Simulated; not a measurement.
Several starts with the same atoms were relaxed. TiHCl3. Multiplicity 1 throughout.

The numbers are results of PBE0/def2-TZVP, restricted, not measurements.

```json
[
 {"": "A", "start": "seesaw, trans Cl/H", "first stationary point": "minimum", "final structure": "same bonds, four-coordinate with largest angles of 116° and 116°", "point group": "C3v", "ΔE (kcal/mol)": "0.0"},
 {"": "B", "start": "tetrahedral", "first stationary point": "minimum", "final structure": "same bonds, four-coordinate with largest angles of 116° and 116°", "point group": "C3v", "ΔE (kcal/mol)": "0.0"},
 {"": "C", "start": "square planar, trans Cl/Cl, Cl/H", "first stationary point": "saddle of order 2 (C2v; four-coordinate with largest angles of 180° and 160°, trans Cl/Cl, Cl/H; against the end: Cl–Ti 2.21/2.26 against 2.16 Å; sorted bond angles differing by up to 78°)", "final structure": "same bonds, four-coordinate with largest angles of 116° and 116°", "point group": "C3v", "ΔE (kcal/mol)": "0.0"},
 {"": "D", "start": "square pyramidal with the centre at the apex", "first stationary point": "minimum", "final structure": "same bonds, four-coordinate with largest angles of 116° and 116°", "point group": "C3v", "ΔE (kcal/mol)": "0.0"},
 {"": "E", "start": "square planar, trans Cl/Cl, Cl/H", "first stationary point": "saddle of order 2 (C2v; four-coordinate with largest angles of 180° and 160°, trans Cl/Cl, Cl/H; against the end: Cl–Ti 2.21/2.26 against 2.16 Å; sorted bond angles differing by up to 78°)", "final structure": "same bonds, four-coordinate with largest angles of 116° and 116°", "point group": "C3v", "ΔE (kcal/mol)": "0.0"}
]
```

A symmetric start tends to keep its symmetry and may stop on a saddle point; such points were followed down their imaginary modes. ΔE is the electronic energy of the final structure above the lowest one found. Bonds are judged by distance (1.2 times the sum of covalent radii, 1.32 for bridging hydrogen, 1.5 where pieces are held stiffly; atoms across a flat four-ring of two O, N, S or halogen bridges, and doubly bridged s-block atoms, are not joined). An optimiser finds the nearest stationary point, so a lower structure may exist.
